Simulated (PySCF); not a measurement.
C2H5Be, doublet, geometry from GFN2-xTB (such geometries of metal compounds can be far from the true shape) (the spin is typed, not shown lowest).

The PySCF input:
```python
from pyscf import gto, scf, dft

mol = gto.M(
    atom='''
Be    0.859337    1.272339    0.932752
C     0.560763   -0.250559    0.142332
C    -0.843514   -0.222504   -0.472719
H     0.610207   -1.118816    0.809056
H     1.267254   -0.484044   -0.662149
H    -0.937561    0.579632   -1.204972
H    -1.605618   -0.065777    0.290887
H    -1.075126   -1.161975   -0.981506
''',
    basis='aug-cc-pvdz',
    charge=0,
    spin=1,
    verbose=4,
)

mf = dft.UKS(mol)
mf.xc = 'pbe'
mf = mf.density_fit(auxbasis='def2-universal-jkfit')
mf.kernel()
```

Q: What does this run give for the nuclear repulsion energy, total energy, <S^2>, HOMO energy, number of basis functions, dipole moment?

A: 
The nuclear repulsion energy is 52.5607 Eh. The total energy is -93.7476 Eh and the <S^2> comes out as 0.751. The HOMO energy is -4.48 eV and the number of basis functions is 114. The dipole moment comes out as 0.38 D.

These values belong to the state on which the SCF converged, which isn't shown to be the lowest.

Q: Roughly what does it cost on one core?

A: about 11 core-seconds (a rough figure).
